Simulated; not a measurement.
`CO[SiH](N)[SiH3]` + H–F → `CO[SiH](N)F` + SiH₄  (cleavage of the Si–Si bond)

Program: an electronic-structure code. Geometries: PBE0-D4/def2-TZVP. ΔE: electronic, gas phase. CCSD(T)/CBS is the MP2 limit (def2-TZVPP, def2-QZVPP) plus CCSD(T) − MP2 in def2-TZVPP, frozen cores. This one scheme is used for every species. DFT in def2-TZVPP. B3LYP here is the variant with VWN-RPA as its local correlation; programs differ in this. Each species was taken in one conformer, which may not be the lowest.

```csv
level,ΔE (kcal/mol)
PBE-D4,-34.8
ωB97M-V,-42.4
B2PLYP,-43.5
B3LYP,-43.6
```

Question: What does CCSD(T)/CBS give? (Best estimate.)

Answer: Computed: -40.5 kcal/mol. The listed levels differ from it by 5.7, -1.9, -3.0, -3.1 kcal/mol.

Largest T1 diagnostic among the species: 0.012.

The D4 term adds +2.7 kcal/mol with B3LYP and +1.6 kcal/mol with PBE0; it sums over pairs of atoms, weighted by their polarisabilities, and B3LYP, whose exchange is more repulsive, gets the larger term. In def2-TZVPP, CCSD(T) changes the Hartree–Fock value by +9.1 kcal/mol (the triples alone add +1.3 kcal/mol) and MP2 changes it by +8.2 kcal/mol.

CCSD(T)/CBS has its own doubt, a few kJ/mol and more with outer-core shells, so smaller differences from it don't rank the levels.

Wall times of runs on species here: PBE0-D4/def2-TZVP relaxation (4 runs), 0.76 to 40 s each. They ran on 2 to 4 threads of AMD EPYC 7R13 (where recorded), plus one NVIDIA H100 GPU for one of the runs. Some shared hosts and GPUs; development build.
